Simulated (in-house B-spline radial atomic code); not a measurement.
Ge³⁺. Computed with a B-spline radial atomic code. Model: all-electron spherical atom, spin shells full or empty, radial basis limit, no spin-orbit coupling: exact exchange with a local potential (Slater, KLI or optimised effective potential, whose far tail is KLI's), no correlation.

Empty minority-spin level lies below the highest occupied level: each spin potential is zero at infinity, spin occupations fixed.

The run also made RPA and GW results, which its time includes.

The Slater potential averages the orbital exchange potentials with the orbital densities as weights, KLI adds orbital constants, and the optimised effective potential minimises the exact-exchange energy among local potentials. So their energies lie above Hartree-Fock in the order OEP, KLI, Slater. All fall off as −1/r, unlike LDA and GGA exchange.

Command:
```bash
python run_gw.py task.json out
```
Settings (nuclear radius in fm, other lengths in bohr, energies in hartree):
```
Z                      32
electrons              29
configuration          [Ar] 3d10 4s1
hamiltonian            x2c
method                 oep
lmax                   9
rms_radius             4.0742
spin_polarised         True
box_radius             14.14
intervals              101
ion_configuration      [Ar] 3d10
```

Cost of the run: 8.6 s on 1 thread of Intel(R) Xeon(R) 6975P-C (Granite Rapids), on a shared host.

Given: hamiltonian one-electron scalar X2C; mean-field start exchange-only OEP.

Computed: energy above Hartree-Fock 9.1728 millihartree.

```tsv
radius (bohr)	r times exchange potential up (hartree bohr)	r times exchange potential down (hartree bohr)
0.00156	-0.042319	-0.042845
0.00194	-0.05256	-0.053215
0.0024	-0.064897	-0.065708
0.00297	-0.08007	-0.081074
0.00368	-0.098782	-0.10003
0.00456	-0.12161	-0.12315
0.00565	-0.14929	-0.1512
0.007	-0.18249	-0.18487
0.00867	-0.22177	-0.22472
0.0107	-0.26662	-0.27027
0.0133	-0.31914	-0.32368
0.0165	-0.37598	-0.38164
0.0204	-0.43367	-0.44069
0.0253	-0.48877	-0.49751
0.0313	-0.53178	-0.5426
0.0388	-0.55168	-0.56507
0.0481	-0.53521	-0.5517
0.0596	?	?
0.0738	-0.49758	-0.52218
0.0914	-0.61661	-0.64689
0.113	-0.77242	-0.8102
0.14	-0.89335	-0.94048
0.174	-0.95245	-1.0109
0.215	-0.91356	-0.98487
0.267	?	?
0.33	-0.79505	-0.90041
0.409	-1.0739	-1.2077
0.507	-1.2848	-1.4524
0.628	-1.3899	-1.5944
0.778	-1.3698	-1.6169
0.964	-1.2128	-1.5257
1.19	-0.96243	-1.3792
1.48	-0.81292	-1.2353
1.83	-0.89016	-1.137
2.27	-0.98262	-1.0761
2.81	-1.0172	-1.0412
3.48	-1.0196	-1.0229
```

Task: What belongs in the row 0.0596?

Result: r times exchange potential up (hartree bohr): -0.49186; r times exchange potential down (hartree bohr): -0.51206.

Task: What belongs in the row 0.267?

Result: r times exchange potential up (hartree bohr): -0.76832; r times exchange potential down (hartree bohr): -0.85505.

| occupied | level (hartree) | Hartree-Fock level (hartree) |
| --- | --- | --- |
| 1s up | -403.83 | -412.11 |
| 1s down | ? | ? |
| 2s up | -51.786 | -54.687 |
| 2s down | -52.117 | -54.677 |
| 2p up | -45.394 | -47.777 |
| 2p down | -45.726 | -47.774 |
| 3s up | -7.6904 | -8.6569 |
| 3s down | -8.0164 | -8.6325 |
| 3p up | -5.7282 | -6.4559 |
| 3p down | ? | ? |
| 3d up | -2.519 | -2.8462 |
| 3d down | -2.8396 | -2.8399 |
| 4s up | -1.645 | -1.6442 |

Task: What belongs in the row 1s down?

Result: level (hartree): -404.17; Hartree-Fock level (hartree): -412.1.

Task: What belongs in the row 3p down?

Result: level (hartree): -6.0537; Hartree-Fock level (hartree): -6.4476.

| empty | level (hartree) |
| --- | --- |
| 4s down | -1.8184 |
| 4p down | -1.4013 |
| 4p up | -1.2757 |
| 4d down | ? |
| 5s down | -0.80589 |
| 4d up | -0.80348 |
| 5s up | ? |
| 5p down | -0.67319 |
| 5p up | -0.64123 |

Task: What belongs in the row 4d down?

Result: level (hartree): -0.85094.

Task: What belongs in the row 5s up?

Result: level (hartree): -0.77043.

The highest level, 4s up, differs from Hartree-Fock by -0.02 eV and the deepest, 1s down, by +216 eV: a local potential can match the highest level but can't give each shell its own exchange.
